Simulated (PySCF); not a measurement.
**Cm⁵⁴⁺ (curium, charge +54) across methods**

[Kr] 4d6, high-spin 5D determinant. Computed with PySCF 2.14 in an even-tempered Gaussian basis (17 s from 7.7 bohr⁻², ratio 2.5; 11 p from 10 bohr⁻², ratio 2.5; 8 d from 10 bohr⁻², ratio 2.5; 4 f from 45 bohr⁻², ratio 2.7; 3 g from 67 bohr⁻², ratio 2.7), with no relativity, point nucleus. The B2PLYP total includes its PT2 part (frozen core); its orbital energies are those of the SCF part.

| method | E (hartree) | mean ε 4p β (eV) | mean ε 4d α (eV) | mean ε 4d β (eV) | Σ⟨r²⟩ (bohr²) | ⟨S²⟩ |
| --- | --- | --- | --- | --- | --- | --- |
| PBE0 | -26237.96 | -3491.6 | -3276.4 | -3260.8 | 1.971 | 6.000 |
| UHF | -26236.33291 | -3520.7 | -3306.2 | -3286.3 | 1.973 | 6.000 |
| r2SCANh | -26238.35 | -3488.4 | -3272.9 | -3255.9 | 1.972 | 6.000 |
| PBE | -26237.65 | -3481.1 | -3265.8 | -3251.5 | 1.971 | 6.000 |
| LDA | -26226.35 | -3480.9 | -3265.2 | -3250.7 | 1.972 | 6.000 |
| B2PLYP | -26238.32 | -3502.4 | -3287.5 | -3270.3 | 1.972 | 6.000 |
| r2SCAN | -26238.28 | -3484.6 | -3269.0 | -3252.2 | 1.972 | 6.000 |

A non-relativistic calculation at this Z misses sizeable relativistic shifts. Spin-orbit coupling is strong in this species (close to jj coupling), so the high-spin LS determinant is a model state, not a physical level.
